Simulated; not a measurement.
Results of a calculation; reference values are marked as such.
Correlation energies from several functionals, in hartree. Species: Cs4+ [Kr] 4d10 5s2 5p3; Bh [Rn] 5f14 6d5 7s2; Se+ [Ar] 3d10 4s2 4p3; Re2+ [Xe] 4f14 5d5; Li2+ 1s1. Level of theory: non-relativistic Kohn-Sham, exchange-only LDA, spin-polarised, spherical densities, point nucleus (a radial shooting solver on a logarithmic mesh with Libxc functionals). Every spin shell is full or empty, so the densities are truly spherical. Functionals are evaluated on that one density, not self-consistently.

PW92: Cs4+ -5.0559; Bh -11.537; Se+ -2.9831; Re2+ -7.5848; Li2+ -0.033990
Chachiyo: Cs4+ -4.9913; Bh -11.419; Se+ -2.9377; Re2+ -7.4970; Li2+ -0.033651
PW91: Cs4+ -3.0403; Bh -7.4544; Se+ -1.7212; Re2+ -4.7599; Li2+ -0.0076841
AM05: Cs4+ -4.7204; Bh -10.941; Se+ -2.7557; Re2+ -7.1433; Li2+ -0.029681
OP (B88): Cs4+ -2.5660; Bh -5.8148; Se+ -1.5207; Re2+ -3.8522; Li2+ 0
TPSS: Cs4+ -2.8070; Bh -6.9661; Se+ -1.5863; Re2+ -4.4251; Li2+ 0
r2SCAN: Cs4+ -2.8242; Bh -7.0504; Se+ -1.6051; Re2+ -4.4882; Li2+ 0
Tao-Mo: Cs4+ -2.7158; Bh -6.8486; Se+ -1.5116; Re2+ -4.3271; Li2+ 0

Time and hardware: 5 timed runs behind this took 0.04 to 0.28 s of wall time each (median 0.17 s), on one thread (processor not recorded).
